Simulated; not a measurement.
`[SiH3]CC[SiH3]` + `C[SiH2][AlH][OH]` → `C[SiH2][AlH][O][SiH3]` + `CC[SiH3]`  (ligand exchange at the Si–C bond)

Program: an electronic-structure code. Geometries: PBE0-D4/def2-TZVP. ΔE: electronic, gas phase. CCSD(T)/CBS adds triple-zeta CCSD(T) − MP2 to the extrapolated MP2 energy (def2 sets, frozen cores). Functionals use def2-TZVPP. Each species was taken in one conformer, which may not be the lowest.

`[SiH3]CC[SiH3]`:

```xyz
14

Si   -1.476   -0.143   -1.742
C    -0.500    0.512   -0.277
C     0.506   -0.509    0.272
Si    1.473    0.142    1.745
H    -2.234   -1.361   -1.342
H    -2.438    0.871   -2.252
H    -0.547   -0.516   -2.845
H    -1.208    0.813    0.503
H     0.013    1.430   -0.585
H     1.217   -0.804   -0.507
H    -0.007   -1.429    0.574
H     0.536    0.504    2.845
H     2.228    1.364    1.356
H     2.436   -0.873    2.254
```

`C[SiH2][AlH][OH]`:

Z-matrix (Å, degrees):
```
C
Si 1 1.881
H 1 1.092 2 110.6
H 1 1.092 2 110.6 3 -119.2
H 1 1.092 2 111.0 3 120.4
Al 2 2.449 1 113.6 3 60.3
H 2 1.496 1 109.6 3 -177.5
H 2 1.495 1 109.6 3 -62.3
O 6 1.702 2 115.2 1 3.3
H 6 1.593 2 126.6 1 -176.8
H 9 0.956 6 123.1 2 179.7
```

`C[SiH2][AlH][O][SiH3]`:

Cartesian coordinates in Å:
```
C -0.022 0.952 1.878
Si 1.192 -0.447 1.543
Al 0.936 -1.429 -0.691
O -0.197 -0.717 -1.726
Si -1.337 0.275 -2.319
H -1.052 0.597 1.809
H 0.130 1.369 2.876
H 0.102 1.756 1.149
H 1.028 -1.512 2.579
H 2.591 0.056 1.702
H 1.730 -2.671 -1.274
H -2.624 -0.457 -2.464
H -1.554 1.435 -1.410
H -0.922 0.791 -3.651
```

`CC[SiH3]`:

Cartesian coordinates in Å:
```
C -1.172 -0.773 0.218
C -0.363 0.516 0.334
Si 1.348 0.392 -0.426
H -2.162 -0.669 0.669
H -0.669 -1.606 0.717
H -1.316 -1.061 -0.827
H -0.249 0.803 1.385
H -0.891 1.344 -0.150
H 1.249 0.062 -1.875
H 2.134 -0.684 0.238
H 2.090 1.675 -0.284
```

```
 level  ΔE (kJ/mol)
PBE-D4       -101.9
  PBE0       -108.9
```

(1) What does CCSD(T)/CBS give? (Best estimate.)

Largest T1 diagnostic among the species: 0.012.

Results:

(1) Computed: -115.9 kJ/mol. The listed levels differ from it by 14.0, 7.0 kJ/mol.

From PBE to PBE0 (25 % exact exchange), in def2-TZVPP and without D4, ΔE moves by −6.5 kJ/mol. In def2-TZVPP, CCSD(T) changes the Hartree–Fock value by +24.8 kJ/mol (the triples alone add +3.5 kJ/mol) and MP2 changes it by +24.4 kJ/mol.

CCSD(T)/CBS has its own doubt, a few kJ/mol and more with outer-core shells, so smaller differences from it don't rank the levels.

Wall-clock times of runs on species here (11 to 14 atoms): PBE-D4/def2-TZVPP single point (4 runs), 2.5 to 2.8 s each on 2 to 4 threads; PBE0-D4/def2-TZVPP single point (4 runs), 2.4 to 3.4 s each on 2 to 4 threads; PBE0-D4/def2-TZVP relaxation (4 runs), 15 s to 2.2 min each on 2 to 4 threads; PBE0-D4/def2-TZVP vibrational analysis (2 runs), 1.7 to 2.4 min each on 2 threads; CCSD(T)/def2-TZVPP single point (4 runs), 73 s to 7.1 min each on 2 to 4 threads. They ran on AMD EPYC 7B13 or Intel Xeon Platinum 8488C (where recorded). Some hosts were shared, and the program was a development build.
